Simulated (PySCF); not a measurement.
# Worked example: oscillator strength and radiative lifetime

1,4-dioxane (C4H8O2), SMILES C1COCCO1, here in the twist-boat conformer (D2, no centre of inversion), not the centrosymmetric chair that the molecule normally adopts.

Geometry optimised at ωB97X-D3(BJ)/def2-SVP. The values are those of the twist-boat alone; the chair has different selection rules.

TDA-LC-ωPBE/def2-SVPD run with PySCF puts the first singlet state with f over 0.02 at 8.81 eV (vertical), with the transition dipole (0.000, 0.000, 0.436) in atomic units.

Problem. Find the oscillator strength, the wavelength and the radiative lifetime that this transition would have in vacuum if emission retraced absorption.

Solution. 
|μ|² = 0.1901 au, so |μ| = 1.11 D. ΔE = 8.81/27.211 = 0.3238 hartree. f = (2/3) ΔE |μ|² = 0.041 (the program prints 0.041).
λ = 1239.84/8.81 = 141 nm; ν = 71057 cm⁻¹.
Einstein's coefficient A = 0.6670 ν² f s⁻¹ (ν in cm⁻¹) = 1.4e8 s⁻¹, so τ = 1/A = 7.2 ns. This state is S7; the lower singlets have f = 0.000, 0.006, 0.002, 0.006, 0.000, 0.000. The figure is the radiative limit of this one transition; relaxation, internal conversion, crossing to triplets and a medium change what is measured.
